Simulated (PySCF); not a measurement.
A calculated (PBE0, PySCF 2.14, cc-pVQZ-DK3, the spin-free X2C one-electron Hamiltonian (Gaussian nucleus)) atom or ion has these occupied shells.

```tsv
shell	electrons	orbital energy (eV)	rms radius, mean of both spins (bohr)
1s α	1	-95650.4	0.0173
1s β	1	-95650.2	0.0173
2s α	1	-17389.9	0.0695
2s β	1	-17389.9	0.0695
2p α	3	-14886.0	0.0644
2p β	3	-14885.9	0.0644
3s α	1	-4271.5	0.177
3s β	1	-4271.4	0.177
3p α	3	-3554.1	0.181
3p β	3	-3554.0	0.181
3d α	5	-2814.1	0.165
3d β	5	-2814.0	0.165
4s α	1	-1024.8	0.386
4s β	1	-1024.6	0.386
4p α	3	-787.22	0.412
4p β	3	-787.12	0.412
4d α	5	-510.52	0.436
4d β	5	-510.44	0.436
4f α	7	-212.39	0.454
4f β	7	-212.31	0.454
5s α	1	-203.45	0.839
5s β	1	-203.12	0.839
5p α	3	-133.87	0.948
5p β	3	-133.59	0.948
5d α	5	-53.111	1.20
5d β	5	-52.592	1.20
6s α	1	-31.560	2.03
6p α	3	-17.131	2.59
6p β	2	-15.335	2.59
```

Name the element and its charge.

At⁺ (astatine, charge +1), in [Xe] 4f14 5d10 6s1 6p5, high-spin 3P determinant (an excited configuration).
